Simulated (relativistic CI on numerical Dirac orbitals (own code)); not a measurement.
Radial Dirac CI calculation of Br¹⁰⁺.

Command:

```sh
python run_levels.py task.json out
```

Input:

```
atom Br  Z=35  charge=10  electrons=25
nucleus A=79  rms_radius_fm=4.1629
hamiltonian dirac-coulomb  breit=on  qed=off  c_scale=1
orbitals kli  potential=per-configuration
slater_scale 1
correlation none
mixing on
grid step=0.0125 r_max=9.3
scf mixing=0.4 start=green max_iterations=150 tolerance=1e-10 node_fill=0.05
configurations
  [Ar] 3d7
  [Ne] 3s2 3p5 3d8
  [Ne] 3s2 3p4 3d9
end
```

Output:

```
SCF 1: [Ar] 3d7
 iter      energy (Ha)   residual   last orbital (Ha)
    1     -2528.263275   3.59e+00    -22.63560
    2     -2558.170312   1.75e+00    -16.06128
    3     -2566.624374   1.63e-01    -11.10258
    4     -2566.781216   1.16e-01    -11.57378
    5     -2566.809231   1.19e-02    -11.26993
    6     -2566.809499   1.51e-03    -11.23948
    7     -2566.809475   1.60e-04    -11.23362
    8     -2566.809482   7.01e-06    -11.23410
    9     -2566.809482   2.39e-06    -11.23411
   10     -2566.809482   3.45e-08    -11.23411
   11     -2566.809482   4.53e-10    -11.23411
   12     -2566.809482   2.59e-11    -11.23411
SCF 2: [Ne] 3s2 3p5 3d8
 iter      energy (Ha)   residual   last orbital (Ha)
    1     -2522.725874   3.63e+00    -22.63560
    2     -2553.734990   1.76e+00    -15.98351
    3     -2562.315589   1.71e-01    -11.03199
    4     -2562.496054   1.19e-01    -11.51834
    5     -2562.525595   1.24e-02    -11.20506
    6     -2562.525939   2.13e-03    -11.17554
    7     -2562.525901   1.41e-04    -11.16791
    8     -2562.525907   1.01e-05    -11.16832
    9     -2562.525907   2.95e-06    -11.16835
   10     -2562.525907   5.68e-08    -11.16834
   11     -2562.525907   7.63e-10    -11.16834
   12     -2562.525907   5.40e-11    -11.16834
SCF 3: [Ne] 3s2 3p4 3d9
 iter      energy (Ha)   residual   last orbital (Ha)
    1     -2517.045532   3.66e+00    -22.63560
    2     -2549.209533   1.76e+00    -15.90616
    3     -2557.912214   1.79e-01    -10.96476
    4     -2558.118538   1.23e-01    -11.46936
    5     -2558.151153   1.32e-02    -11.14370
    6     -2558.151579   2.40e-03    -11.11335
    7     -2558.151532   1.49e-04    -11.10488
    8     -2558.151538   1.43e-05    -11.10531
    9     -2558.151539   3.35e-06    -11.10535
   10     -2558.151539   7.29e-08    -11.10534
   11     -2558.151539   1.41e-09    -11.10534
   12     -2558.151539   9.18e-11    -11.10534
orbital energies (Ha): 2s -73.2090  2p1/2 -66.8819  2p3/2 -65.1375  3s -17.6040  3p1/2 -15.3815  3p3/2 -15.1049  3d3/2 -11.2827  3d5/2 -11.2341
configuration averages (Ha): Dirac-Coulomb, Breit, QED
  3p6 3d7                      -2566.809482    1.285581    0.000000
  3p5 3d8                      -2562.525907    1.277070    0.000000
  3p4 3d9                      -2558.151539    1.268797    0.000000
levels: no., configuration, term, J, E (cm-1), weight
   1 3p6 3d7                4F   9/2              0.0  0.98
   2 3p6 3d7                4F   7/2           6514.6  0.99
   3 3p6 3d7                4F   5/2          10617.5  0.98
   4 3p6 3d7                4F   3/2          13224.1  0.97
   5 3p6 3d7                4P   3/2          38381.2  0.70
   6 3p6 3d7                4P   5/2          39036.8  0.96
   7 3p6 3d7                2G   9/2          41244.3  0.90
   8 3p6 3d7                4P   1/2          43049.5  0.88
   9 3p6 3d7                2G   7/2          47361.0  0.99
  10 3p6 3d7                2P   3/2          51757.0  0.45
  11 3p6 3d7                2D   5/2          55961.0  0.95
  12 3p6 3d7                2H   11/2         56767.4  1.00
  13 3p6 3d7                2P   1/2          57879.7  0.88
  14 3p6 3d7                2H   9/2          62982.9  0.92
lowest total energy -2565.779451 Ha
end: converged
```

Against the reference input this run has: SCF tolerance 1e-10, QED terms off. The reference run ends at -2564.911676 Ha with Breit and QED terms.
